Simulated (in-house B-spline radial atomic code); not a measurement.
**Ionising Md VI (Md5+) with different functionals**

Computed with a radial B-spline atomic code at the basis-set limit: scalar-relativistic (spin-free X2C) Hamiltonian, Fermi nucleus of rms radius 5.89206 fm, spin-polarised at highest spin, spherical fractional occupations for the functionals, and exact exchange of hybrids averaged over the configuration. The ionisation energy is the difference of two self-consistent energies, [Rn] 5f10 → [Rn] 5f9, without Breit or QED terms; ε is the level of the shell that loses the electron (its least bound occupied spin orbital). There is no spin-orbit coupling in this Hamiltonian.

```
   method                    rung  ΔSCF (eV)  -ε(5f) (eV)
     PBE0           global hybrid      78.16        71.84
    B3LYP           global hybrid          ?            ?
    TPSSh           global hybrid      78.23        70.11
BHandHLYP           global hybrid      77.42        74.14
  r2SCAN0           global hybrid      77.81        71.56
    B97-1           global hybrid      78.25        71.44
    HSE06  range-separated hybrid      78.10        71.36
    wB97X  range-separated hybrid      78.03        74.23
CAM-B3LYP  range-separated hybrid          ?            ?
  LC-wPBE  range-separated hybrid      78.35        74.49
```

Question: What does B3LYP give?

Answer: ΔSCF 78.22 eV, and -ε(5f) = 71.30 eV.

Question: What does CAM-B3LYP give?

Answer: ΔSCF 78.12 eV, and -ε(5f) = 73.23 eV.

Question: Among the functionals, which spreads more, the ΔSCF values or the orbital energies?

Answer: The orbital energies: ΔSCF values span about 0.93 eV and the orbital energies 4.38 eV; here energy differences depend much less on the functional than eigenvalues do.

Question: How do they compare with the NIST value?

Answer: NIST lists 76 eV ± 2 (tabulated theory, ground level to ground level). Errors run from +1.42 to +2.35 eV; all lie within about twice that uncertainty, so the table can't rank the methods.

Time and hardware: 10 timed runs behind this took 2.1 to 14 s of wall time each (median 3.2 s), on one thread (processor not recorded).
